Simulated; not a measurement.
## What each rung costs, and what it gives

The pair of C2H6O (SMILES CCO, atoms 1–9) and C4H8O (SMILES C1CCOC1, atoms 10–22), both closed shells, in one local arrangement (a lower one may exist), relaxed at PBE0-D4/def2-TZVP:

```json
{"atom": "C1", "x (Å)": "0.6679", "y (Å)": "-0.4299", "z (Å)": "-2.4015"}
{"atom": "C2", "x (Å)": "-0.3450", "y (Å)": "0.6600", "z (Å)": "-2.6967"}
{"atom": "O3", "x (Å)": "-1.5345", "y (Å)": "0.5215", "z (Å)": "-1.9621"}
{"atom": "H4", "x (Å)": "1.5537", "y (Å)": "-0.3229", "z (Å)": "-3.0344"}
{"atom": "H5", "x (Å)": "0.2307", "y (Å)": "-1.4148", "z (Å)": "-2.5817"}
{"atom": "H6", "x (Å)": "0.9953", "y (Å)": "-0.3893", "z (Å)": "-1.3586"}
{"atom": "H7", "x (Å)": "-0.6288", "y (Å)": "0.6219", "z (Å)": "-3.7524"}
{"atom": "H8", "x (Å)": "0.1117", "y (Å)": "1.6473", "z (Å)": "-2.5280"}
{"atom": "H9", "x (Å)": "-1.3363", "y (Å)": "0.6745", "z (Å)": "-1.0243"}
{"atom": "C10", "x (Å)": "0.7824", "y (Å)": "0.1417", "z (Å)": "2.3407"}
{"atom": "C11", "x (Å)": "0.2442", "y (Å)": "-1.1630", "z (Å)": "1.7653"}
{"atom": "C12", "x (Å)": "-1.1034", "y (Å)": "-0.7222", "z (Å)": "1.2258"}
{"atom": "O13", "x (Å)": "-0.9237", "y (Å)": "0.6246", "z (Å)": "0.7886"}
{"atom": "C14", "x (Å)": "0.2833", "y (Å)": "1.1599", "z (Å)": "1.3280"}
{"atom": "H15", "x (Å)": "1.8677", "y (Å)": "0.1566", "z (Å)": "2.4473"}
{"atom": "H16", "x (Å)": "0.3417", "y (Å)": "0.3325", "z (Å)": "3.3229"}
{"atom": "H17", "x (Å)": "0.1613", "y (Å)": "-1.9615", "z (Å)": "2.5035"}
{"atom": "H18", "x (Å)": "0.8836", "y (Å)": "-1.5151", "z (Å)": "0.9511"}
{"atom": "H19", "x (Å)": "-1.4532", "y (Å)": "-1.3127", "z (Å)": "0.3764"}
{"atom": "H20", "x (Å)": "-1.8721", "y (Å)": "-0.7461", "z (Å)": "2.0079"}
{"atom": "H21", "x (Å)": "0.0675", "y (Å)": "2.1367", "z (Å)": "1.7674"}
{"atom": "H22", "x (Å)": "1.0060", "y (Å)": "1.3005", "z (Å)": "0.5148"}
```

Interaction energies are counterpoise-corrected; the time is that of the whole pair.

Computed with an electronic-structure code (basis: as named in each row); correlated methods freeze the cores. B3LYP uses VWN-RPA correlation. Extrapolation: Hartree–Fock as exp(−7.88 √X), correlation as X^−2.97.

Times are rough, for one single point on 4 threads of a shared host (AMD EPYC 7R13), with one NVIDIA H100 (or a share of it) where marked.

The estimate by CCSD(T) at an estimated basis limit (MP2 extrapolated from triple and quadruple zeta, plus CCSD(T) − MP2 in triple zeta) is -0.308 eV.

| method | basis | time (s) | interaction energy (eV) | method less estimate |
| --- | --- | --- | --- | --- |
| HF | STO-3G | 2 | 0.012 | 0.320 |
| PBE-D4 | STO-3G | 2 | -0.279 | 0.028 |
| SPW92 | def2-SVP | 3 | -0.428 | -0.121 |
| B3LYP-D4 | 6-31G | 4 | -0.391 | -0.084 |
| PBE-D4 | def2-SVP | 6 | -0.317 | -0.009 |
| PBE0-D4 | def2-SVP | 10 | -0.320 | -0.012 |
| CCSD(T) | def2-SVP | 19 (H100) | -0.211 | 0.096 |
| wB97M-V | def2-SVP | 21 | -0.300 | 0.007 |
| revPBE-D4 | def2-TZVPPD | 22 (H100) | -0.280 | 0.028 |
| BLYP-D4 | def2-TZVPPD | 22 (H100) | -0.298 | 0.010 |
| B97M-V | def2-TZVPPD | 24 (H100) | -0.296 | 0.012 |
| MP2 | def2-QZVPPD | 27 (H100) | -0.304 | 0.004 |
| HSE06-D4 | def2-TZVPPD | 27 (H100) | -0.306 | 0.001 |
| B2PLYP | def2-TZVPPD | 35 (H100) | -0.223 | 0.084 |
| PBE0-D4 | def2-TZVPPD | 47 (H100) | -0.310 | -0.002 |
| B3LYP-D4 | def2-TZVPPD | 49 (H100) | -0.311 | -0.003 |
| PBE-D4 | def2-TZVPPD | 53 (H100) | -0.312 | -0.004 |
| wB97M-V | def2-TZVPPD | 53 (H100) | -0.302 | 0.005 |
| r2SCAN-D4 | def2-TZVPPD | 54 (H100) | -0.305 | 0.002 |
| CCSD(T) | def2-TZVPPD | 76 (H100) | -0.285 | 0.022 |
| wB97X-V | def2-TZVPPD | 81 (H100) | -0.304 | 0.004 |

T1 diagnostic: at most 0.011.
